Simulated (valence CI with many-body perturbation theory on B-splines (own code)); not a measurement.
## Level structure of Th85+

Computed by configuration interaction combined with many-body perturbation theory (CI+MBPT): three valence electrons over a frozen Dirac-Fock core [He], radial functions for each j: 11 s, 11 p, 10 d, 8 f, 5 g, 2 h, with the one-electron correlation potential Σ1 (screened to all orders), the two-electron term Σ2, the three-electron term Σ3, Breit, model QED; selected single and double excitations, second order for the rest, scaled by the run's own slope (own B-spline code, finite nucleus).

No measured spectrum was set against this ion. As an estimate, large intervals hold to a few tenths of a per cent, small ones and those within an open d or f shell to about a per cent.

Levels 1 to 45 of 210, with energies above the lowest level, (2s^2 2p1/2) J=1/2. "Leading %" is the weight of the configuration and term that name the level; weights of strongly mixed levels are sums over their largest components and can fall short. In the jj column 3d3/2^4 stands for four electrons in 3d with j = 3/2. Lifetimes count E1, E2, E3, M1 and M2 decay at the calculated energies, and are blank where another channel may lead or the interval is too uncertain; long ones can be off by a factor of two.

```
No.  Configuration  Term    J  E (× 10³ cm⁻¹)  Leading %  Lifetime  Second component              Leading jj
  1          2s²2p   ²P°  1/2            0.00        100                                  2s^2 2p1/2 (100 %)
  2          2s2p²    ⁴P  1/2          3132.2         47   22.4 ps     32 % 2s2p² ²S      2s 2p1/2^2 (100 %)
  3          2s²2p   ²P°  3/2           29605         99   1.64 ps                         2s^2 2p3/2 (99 %)
  4          2s2p²    ⁴P  3/2           31831         89    873 fs      8 % 2s2p² ²D  2s 2p1/2 2p3/2 (100 %)
  5          2s2p²    ²D  5/2           32178         65   56.8 ps     35 % 2s2p² ⁴P  2s 2p1/2 2p3/2 (100 %)
  6          2s2p²    ²P  1/2           32994         68   10.4 fs     32 % 2s2p² ⁴P  2s 2p1/2 2p3/2 (100 %)
  7          2s2p²    ²D  3/2           32994         60   11.0 fs     39 % 2s2p² ²P  2s 2p1/2 2p3/2 (100 %)
  8            2p³   ²P°  3/2           36197         49   14.6 fs      27 % 2p³ ²D°    2p1/2^2 2p3/2 (99 %)
  9          2s2p²    ⁴P  5/2           61582         65   45.5 fs     35 % 2s2p² ²D      2s 2p3/2^2 (100 %)
 10          2s2p²    ²S  1/2           62749         67   13.4 fs     21 % 2s2p² ⁴P      2s 2p3/2^2 (100 %)
 11          2s2p²    ²P  3/2           62753         57   7.01 fs     32 % 2s2p² ²D      2s 2p3/2^2 (100 %)
 12            2p³   ⁴S°  3/2           65256         56   7.16 fs      44 % 2p³ ²D°   2p1/2 2p3/2^2 (100 %)
 13            2p³   ²D°  5/2           65425        100   7.40 fs                     2p1/2 2p3/2^2 (100 %)
 14            2p³   ²P°  1/2           66064        100   6.87 fs                     2p1/2 2p3/2^2 (100 %)
 15            2p³   ²P°  3/2           95326         51   4.78 fs      28 % 2p³ ²D°         2p3/2^3 (100 %)
 16          2s²3s    ²S  1/2          137670         98   1.23 fs                            2s^2 3s (98 %)
 17          2s²3p   ²P°  1/2          138670         97   32.5 fs                         2s^2 3p1/2 (97 %)
 18         2s2p3s   ⁴P°  1/2          139770         86   1.36 fs   13 % 2s2p3s ²P°      2s 2p1/2 3s (99 %)
 19         2s2p3s   ⁴P°  3/2          140040         57   1.24 fs   43 % 2s2p3s ²P°     2s 2p1/2 3s (100 %)
 20         2s2p3s   ²P°  1/2          140400         96   1.49 fs                        2s 2p1/2 3s (99 %)
 21         2s2p3p    ⁴D  1/2          140610         72   1.97 fs    22 % 2s2p3p ²P  2s 2p1/2 3p1/2 (100 %)
 22         2s2p3p    ⁴D  3/2          140870         38    796 as    35 % 2s2p3p ²D  2s 2p1/2 3p1/2 (100 %)
 23         2s2p3p    ⁴P  1/2          141420         44   1.40 fs    32 % 2s2p3p ²S   2s 2p1/2 3p1/2 (99 %)
 24          2p²3s    ⁴P  1/2          143450         44   1.53 fs     32 % 2p²3s ²S       2p1/2^2 3s (98 %)
 25          2p²3p   ²P°  1/2          144210         47    506 as    37 % 2p²3p ⁴D°    2p1/2^2 3p1/2 (98 %)
 26          2s²3p   ²P°  3/2          147410         98   25.6 fs                         2s^2 3p3/2 (98 %)
 27          2s²3d    ²D  3/2          147990         98    232 as                         2s^2 3d3/2 (98 %)
 28         2s2p3p    ⁴P  3/2          149500         31   2.85 fs    26 % 2s2p3p ⁴D  2s 2p1/2 3p3/2 (100 %)
 29         2s2p3p    ²D  5/2          149770         43   4.73 fs    38 % 2s2p3p ⁴D   2s 2p1/2 3p3/2 (94 %)
 30         2s2p3p    ²D  3/2          149850         42   1.30 fs    26 % 2s2p3p ²P  2s 2p1/2 3p3/2 (100 %)
 31         2s2p3p    ²P  1/2          149880         45    797 as    21 % 2s2p3p ²S  2s 2p1/2 3p3/2 (100 %)
 32         2s2p3d   ⁴F°  3/2          149970         67    880 as   14 % 2s2p3d ²D°  2s 2p1/2 3d3/2 (100 %)
 33          2s²3d    ²D  5/2          150190         93    291 as                         2s^2 3d5/2 (93 %)
 34         2s2p3d   ²F°  5/2          150270         37   1.51 fs   37 % 2s2p3d ⁴F°  2s 2p1/2 3d3/2 (100 %)
 35         2s2p3d   ²P°  3/2          150430         30    201 as   25 % 2s2p3d ²D°  2s 2p1/2 3d3/2 (100 %)
 36         2s2p3d   ⁴D°  1/2          150470         52    191 as   42 % 2s2p3d ²P°  2s 2p1/2 3d3/2 (100 %)
 37         2s2p3d   ⁴P°  5/2          152220         32    277 as   30 % 2s2p3d ⁴D°  2s 2p1/2 3d5/2 (100 %)
 38         2s2p3d   ²F°  7/2          152500         42    281 as   35 % 2s2p3d ⁴F°  2s 2p1/2 3d5/2 (100 %)
 39         2s2p3d   ²P°  3/2          152610         36    299 as   28 % 2s2p3d ²D°   2s 2p1/2 3d5/2 (91 %)
 40         2s2p3d   ²F°  5/2          152610         44    280 as   27 % 2s2p3d ²D°  2s 2p1/2 3d5/2 (100 %)
 41          2p²3p   ²P°  3/2          153140         33    936 as    17 % 2p²3p ⁴D°    2p1/2^2 3p3/2 (90 %)
 42          2p²3d    ²D  3/2          153550         44   1.46 fs     31 % 2p²3d ⁴F    2p1/2^2 3d3/2 (98 %)
 43          2p²3d    ²D  5/2          155810         37    282 as     18 % 2p²3d ⁴D    2p1/2^2 3d5/2 (99 %)
 44         2s2p3s   ⁴P°  5/2          169480        100   1.86 fs                       2s 2p3/2 3s (100 %)
 45         2s2p3s   ²P°  3/2          169790         75   1.07 fs   25 % 2s2p3s ⁴P°     2s 2p3/2 3s (100 %)
```

The ionisation energy to 2s² ¹S0 of the next ion comes out as 29961 eV (NIST: 29970 ± 220 eV (theoretical)). All 210 levels together are meant to be complete up to 214470 × 10³ cm⁻¹.

Run time: the calculation behind this took 94 s of wall time on one thread of Arm Neoverse V1. The host was shared with other jobs, which can slow a run.
